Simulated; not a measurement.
Tc4+, configuration [Kr] 4d3. Method: scalar-relativistic Kohn-Sham, PBE, spin-unpolarised, spherical densities, point nucleus; computed with a radial shooting solver on a logarithmic mesh with Libxc functionals.

Normalised radial functions P(r) = r R(r), r in bohr:

```
   r/bohr * 4s, o 4p (the largest magnitude, 1.14, reaches the edge; | marks zero, & curves that meet)
 0.002958                             o *
 0.003362                             o  *
 0.003852                             o  *
 0.004378                             o  *
 0.005016                             o  *
 0.005701                             o   *
 0.006531                             o   *
 0.007423                             o   *
 0.008505                             |o   *
 0.009666                             |o   *
  0.01107                             |o   *
  0.01259                             |o    *
  0.01442                             |o    *
  0.01639                             | o   *
  0.01878                             | o   *
  0.02151                             |  o *
  0.02445                             |  o *
  0.02801                             |   &
  0.03184                             |  * o
  0.03648                             | *  o
  0.04146                             |*    o
   0.0475                            *|      o
  0.05398                          *  |       o
  0.06185                        *    |       o
  0.07029                      *      |        o
  0.08053                     *       |        o
  0.09153                    *        |       o
   0.1049                   *         |      o
   0.1192                    *        |    o
   0.1365                      *      |  o
   0.1552                         *   o
   0.1778                         o   |*
   0.2021                      o      |    *
   0.2315                   o         |         *
   0.2631                o            |            *
   0.3015               o             |              *
   0.3454                o            |             *
   0.3925                   o         |          *
   0.4497                        o    |    *
   0.5111                           * |o
   0.5856                   *         |       o
   0.6656            *                |             o
   0.7625      *                      |                   o
   0.8667  *                          |                       o
   0.9929  *                          |                        o
    1.128    *                        |                        o
    1.293        *                    |                     o
    1.469             *               |                 o
    1.684                  *          |             o
    1.913                      *      |        o
    2.192                         *   |     o
    2.491                           * |  o
    2.854                            *| o
    3.244                             *o
    3.717                             &
    4.224                             &
     4.84                             &
```

4s: eigenvalue -119.18 eV, 3 radial nodes at r = 0.0434, 0.174, 0.496 bohr, <r> = 1.04 bohr, 90 % of the charge inside 1.51 bohr. 4p: eigenvalue -90.543 eV, 2 radial nodes at r = 0.155, 0.504 bohr, <r> = 1.14 bohr, 90 % of the charge inside 1.68 bohr.

Run time: the run behind this took 0.13 s (wall time) on one thread (processor not recorded).
